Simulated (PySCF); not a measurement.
# Spin states and ions at one geometry of [Ra(CO)2]2+

PySCF 2.14.0, RKS TPSS, Ra CRENBL with ECP78, C def2-SVP, O def2-SVP; non-relativistic Hamiltonian with scalar-relativistic core potentials where named; density fitting; no spin-orbit coupling; singlets restricted, open shells unrestricted. The geometry is relaxed for charge +2, singlet, vacuum:

```xyz
5

Ra    0.0000    0.0000    0.0000
C     0.0000    0.0000    3.1720
O     0.0000    0.0000    4.3011
C     0.0000    0.0000   -3.1720
O     0.0000    0.0000   -4.3011
```

Energies count from the relaxed state; an electron taken off or put on is at rest in vacuum. Charges and spins are Mulliken's.

```tsv
state	energy (eV)	spin squared	charge on Ra1 (e)	spin on Ra1 (e)	dipole about the centre of mass (D)
charge +2, singlet, vacuum	0.00	0.00	1.82	0.00	0.00
charge +3, doublet, vacuum	21.19	0.76	1.93	-0.01	0.00
charge +1, doublet, vacuum	-8.78	0.75	1.05	0.77	0.00
```

What does the state charge +2, triplet, vacuum give?

energy (eV) 6.88, spin squared 2.01, charge on Ra1 (e) 1.61, spin on Ra1 (e) 0.25, dipole about the centre of mass (D) 0.00.

With an electron taken off (doublet) the charges change, summed by element, by Ra +0.11 e, C +0.55 e, O +0.35 e. The vertical ionisation energy is 21.19 eV, against −ε(HOMO) = 18.22 eV of the relaxed state. The level lies 3.0 eV too high, as is usual for semilocal functionals and global hybrids, which keep a self-interaction error.

With an electron put on (doublet) the charges change, summed by element, by Ra -0.77 e, C -0.08 e, O -0.15 e. The vertical electron affinity is 8.78 eV, against −ε(LUMO) = 10.96 eV of the relaxed state.

Open shells may have lower solutions than those found.

No frequency check is given that shows the relaxed geometry to be a minimum.

Run times: 5 timed runs behind this (inputs of 5 atoms) took 3.3 to 18 s of wall time each (median 12 s), on 2 threads of Arm Neoverse V1. The hosts were shared with other jobs.
